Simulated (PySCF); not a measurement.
**Question.** Write a Z-matrix for `C[NH2]->[Al]([F])([F])[F]` (Al(NH2Me)F3) as optimised with PBE0-D3(BJ)/def2-SVP.

**Answer.** 
Z-matrix in Å and degrees, rows numbered from 1:
```
Al
N   1  1.9964
C   2  1.4735  1  110.79
H   2  1.0223  1  109.23  3  -122.20
H   2  1.0223  1  109.20  3   122.34
H   3  1.0994  2  112.30  1   179.00
H   3  1.0978  2  108.19  1   -59.75
H   3  1.0973  2  108.22  1    57.13
F   1  1.6702  2   99.95  3    64.56
F   1  1.6715  2   99.52  3   -54.08
F   1  1.6668  2  102.43  3  -174.75
```

Al1 (aluminium bonded to 3 F and N) is distorted tetrahedral (angles from 99.5° to 117.1°). N2 (nitrogen bonded to Al, C and 2 H) is distorted tetrahedral (angles from 106.0° to 110.8°). Of the pairs four or more bonds apart, H8···F10 is among the closest relative to their van der Waals radii: 2.61 Å, 98 % of the sum of Bondi's values.

Method used: PBE0-D3(BJ)/def2-SVP geometry optimisation, gas phase (PySCF).

Point group: near Cs, missed by 0.17 Å at most; the miss may be what the optimiser left on a soft mode. Stationary, but not proved a minimum.

The run took 29 s on Intel Xeon 6975P-C, one thread, shared host with 192 logical CPUs at a one-minute load of 62, and the process peaked at 0.46 GiB of memory. These figures are those of the optimisation.
